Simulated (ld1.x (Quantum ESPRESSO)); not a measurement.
nitrogen: TM pseudisation with LDA (PZ), non-relativistic reference atom.

* Element: N (Z = 7)
* Generator: ld1.x (Quantum ESPRESSO) 7.5
* Type: norm-conserving Troullier–Martins (Kleinman–Bylander form)
* Functional: LDA (PZ)
* Relativity: non-relativistic
* Frozen core: [He]
* Valence charge: 5
* Reference configuration: 2s2 2p3
* Partial waves: 2p (bound): rc 2.40 bohr; 2s (bound): rc 0.65 bohr
* Local potential: the s channel
* Core correction: a·sin(br)/r model core inside 0.55 bohr

All-electron outer shells of the reference configuration (LDA (PZ), non-relativistic, ld1.x):

```
shell  level (eV)  outermost node (bohr)  outermost maximum (bohr)
   2s      -18.40                   0.32                      1.02
   2p       -7.25                      –                      0.97
```

Calculated quality:

```
Cutoffs needed           : 180 Ry and over 300 Ry (the cutoffs (Ry, on a coarse ladder) from which the occupation-weighted sum of valence levels, in a spherical-Bessel basis at the reference potential, stays within 10 and 1 mRy of its value at 400 Ry)
Ghost test               : no extra level below or beside the all-electron valence levels (p, s, d, f tested) (spherical-Bessel basis up to 400 Ry, 20 bohr box)
Largest excitation error : +4857 meV (all-electron minus pseudo) for 2s1 2p0, out of 7 test configurations
```

Generation and tests took about 2.5 s on one core of a shared server CPU.
